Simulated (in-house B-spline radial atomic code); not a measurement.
At⁷⁺. Computed with a B-spline radial atomic code. Model: all-electron spherical atom, spin shells full or empty, radial basis limit, no spin-orbit coupling, Breit or QED, empty-state partial waves extrapolated as (l+1/2)^-4, RPA, G0W0 and static COHSEX of the highest shell as one setting changes (uncorrelated shells keep exact exchange).

Empty levels are discrete states of a finite basis, so the steps are uneven.

Without the two-electron picture change, core correlation of heavy ions comes too large.

Given: element At; charge 7; filled core Xe; hamiltonian one-electron scalar X2C; mean-field start Hartree-Fock; highest l of empty states 9; nuclear rms radius 5.5391 fm; lowest nl shells left uncorrelated 0; highest mean-field shell 5d; box radius 8.41 bohr.

Shell: 4f 7 7, 5d 5 5 (electrons up and down).

```json
{"highest empty level kept (hartree)": "21.33", "RPA correlation energy (hartree)": "-1.6436", "G0W0 level (eV)": "-133", "G0W0 minus most complete (meV)": "686.9", "COHSEX level (eV)": "-134.68", "linearised minus solved G0W0 (meV)": "0"}
{"highest empty level kept (hartree)": "42.67", "RPA correlation energy (hartree)": "-2.3365", "G0W0 level (eV)": "-133.27", "G0W0 minus most complete (meV)": "418.2", "COHSEX level (eV)": "-135.37", "linearised minus solved G0W0 (meV)": "0"}
{"highest empty level kept (hartree)": "74.67", "RPA correlation energy (hartree)": "-3.2621", "G0W0 level (eV)": "-133.46", "G0W0 minus most complete (meV)": "226.5", "COHSEX level (eV)": "-135.88", "linearised minus solved G0W0 (meV)": "0"}
{"highest empty level kept (hartree)": "128", "RPA correlation energy (hartree)": "-3.7953", "G0W0 level (eV)": "-133.53", "G0W0 minus most complete (meV)": "157.7", "COHSEX level (eV)": "-136.07", "linearised minus solved G0W0 (meV)": "0"}
{"highest empty level kept (hartree)": "213.33", "RPA correlation energy (hartree)": "-4.4575", "G0W0 level (eV)": "-133.59", "G0W0 minus most complete (meV)": "98.3", "COHSEX level (eV)": "-136.24", "linearised minus solved G0W0 (meV)": "0"}
{"highest empty level kept (hartree)": "384", "RPA correlation energy (hartree)": "-5.078", "G0W0 level (eV)": "-133.64", "G0W0 minus most complete (meV)": "52.5", "COHSEX level (eV)": "-136.37", "linearised minus solved G0W0 (meV)": "0"}
{"highest empty level kept (hartree)": "640", "RPA correlation energy (hartree)": "?", "G0W0 level (eV)": "?", "G0W0 minus most complete (meV)": "?", "COHSEX level (eV)": "?", "linearised minus solved G0W0 (meV)": "?"}
{"highest empty level kept (hartree)": "1280", "RPA correlation energy (hartree)": "-5.9486", "G0W0 level (eV)": "-133.68", "G0W0 minus most complete (meV)": "13.6", "COHSEX level (eV)": "-136.49", "linearised minus solved G0W0 (meV)": "0"}
{"highest empty level kept (hartree)": "2560", "RPA correlation energy (hartree)": "-6.3019", "G0W0 level (eV)": "-133.68", "G0W0 minus most complete (meV)": "5.1", "COHSEX level (eV)": "-136.51", "linearised minus solved G0W0 (meV)": "0"}
{"highest empty level kept (hartree)": "5333.3", "RPA correlation energy (hartree)": "?", "G0W0 level (eV)": "?", "G0W0 minus most complete (meV)": "?", "COHSEX level (eV)": "?", "linearised minus solved G0W0 (meV)": "?"}
{"highest empty level kept (hartree)": "12800", "RPA correlation energy (hartree)": "-6.6627", "G0W0 level (eV)": "-133.69", "G0W0 minus most complete (meV)": "0.2", "COHSEX level (eV)": "-136.52", "linearised minus solved G0W0 (meV)": "0"}
{"highest empty level kept (hartree)": "42667", "RPA correlation energy (hartree)": "-6.7355", "G0W0 level (eV)": "-133.69", "G0W0 minus most complete (meV)": "0", "COHSEX level (eV)": "-136.53", "linearised minus solved G0W0 (meV)": "0"}
```

Problem. What follows for highest empty level kept = 5333.3?

Solution. RPA correlation energy -6.5216 hartree; G0W0 level -133.69 eV; G0W0 minus most complete 1.4 meV; COHSEX level -136.52 eV; linearised minus solved G0W0 0 meV.

Problem. What follows for highest empty level kept = 640?

Solution. RPA correlation energy -5.5441 hartree; G0W0 level -133.66 eV; G0W0 minus most complete 27.2 meV; COHSEX level -136.45 eV; linearised minus solved G0W0 0 meV.

Cost: 12 timed runs behind this needed 1.5 to 2.7 s of wall time each (median 2.3 s), on one thread of Arm Neoverse V1. The hosts were shared, so the times are rough.
